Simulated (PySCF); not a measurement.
**Dipole moment and polarisability of 1-ethylpyrazole**

Compound: 1-ethylpyrazole, C₅H₈N₂.
Geometry (GFN2-xTB, Å), atoms numbered from 1 in this order:
```
atom  x, y, z in Å
C1    -2.1097    0.1522    0.3140
C2    -1.1273   -0.4523   -0.6871
N3     0.2298   -0.1186   -0.3517
C4     1.0494   -0.7601    0.5045
C5     2.2221   -0.0427    0.5499
C6     2.0047    1.0325   -0.3214
N7     0.7992    0.9717   -0.8528
H8    -3.1295   -0.0955    0.0327
H9    -2.0021    1.2339    0.3290
H10   -1.9189   -0.2307    1.3142
H11   -1.3202   -0.0527   -1.6851
H12   -1.2284   -1.5411   -0.7091
H13    0.7529   -1.6613    1.0029
H14    3.1038   -0.2600    1.1170
H15    2.6698    1.8326   -0.5790
```

Level: CAM-B3LYP/def2-SVPD (PySCF), static field, nuclei fixed, core orbitals frozen in the response. The polarisability tensor in these axes (au):

```
x   85.89  6.43  5.39
y    6.43 65.93 -7.00
z    5.39 -7.00 60.03
```

Q: Diagonalise the tensor; give its mean and Δα, where Δα² is half the sum of the squared differences of the eigenvalues.

A: Principal values 53.37, 70.30 and 88.18 au; mean 70.62 au = 10.46 Å³ = 11.64 × 10⁻⁴⁰ C²·m²/J; Δα = 30.15 au (43 % of the mean).

Q: What is the dipole moment, and where does it point?

A: (-1.12, -1.83, 1.01) D, 2.37 D in size, pointing from the negative to the positive side. Measured along this direction, the outermost atoms are H15 at the negative end and H10 and H8 at the positive end.

Q: Form Σ f/ω² (atomic units) for the 8 lowest TDDFT singlets, given as eV and f, and set it beside the mean polarisability, which is this sum over all singlets: 6.63, 0.1329; 6.90, 0.0638; 6.94, 0.0123; 7.04, 0.0297; 7.21, 0.0045; 7.70, 0.0239; 7.90, 0.0081; 8.02, 0.0050.

A: They add up to 4.38 au, 6.2 % of the 70.62 au; the largest single term is 2.24 au, from the state at 6.63 eV. Terms in order: 2.24, 0.99, 0.19, 0.44, 0.06, 0.30, 0.10, 0.06 au. Higher excitations give the rest. The strengths listed sum to 0.280.

Q: In a dilute gas of rigid molecules at 273 K, how does the orientational term μ²/3kT compare with the electronic polarisability?

A: In Gaussian units μ²/3kT = 49.71 Å³ against 10.46 Å³, a ratio of 4.75; the Debye molar polarisation (4π/3)N_A(α + μ²/3kT) is 151.8 cm³/mol, leaving out the vibrational part.

Q: What would n − 1 = 2πNα be for an ideal gas of these molecules at 298.15 K and 1 atm, electronic part alone?

A: N = p/kT = 2.4615 × 10¹⁹ cm⁻³, so n − 1 = 2π × N × 10.46 × 10⁻²⁴ cm³ = 1618 × 10⁻⁶ at long wavelengths.

Q: Give the eigenvalues of the traceless quadrupole moment Θ = ½Σq(3rr − r²1), origin at the centre of nuclear charge.

A: -4.99, -1.97, 6.96 D·Å. The values depend on the origin, since the dipole doesn't vanish. The electronic extent ⟨r²⟩ about the same centre is 738 bohr², a root-mean-square distance of 1.99 Å for the 52 electrons.

The structure is a single GFN2-xTB conformer in the gas phase; no vibrational or solvent corrections.

The TDDFT CAM-B3LYP/def2-SVPD run behind this (15 atoms in its input) took 47 s of wall time on one thread (processor not recorded).
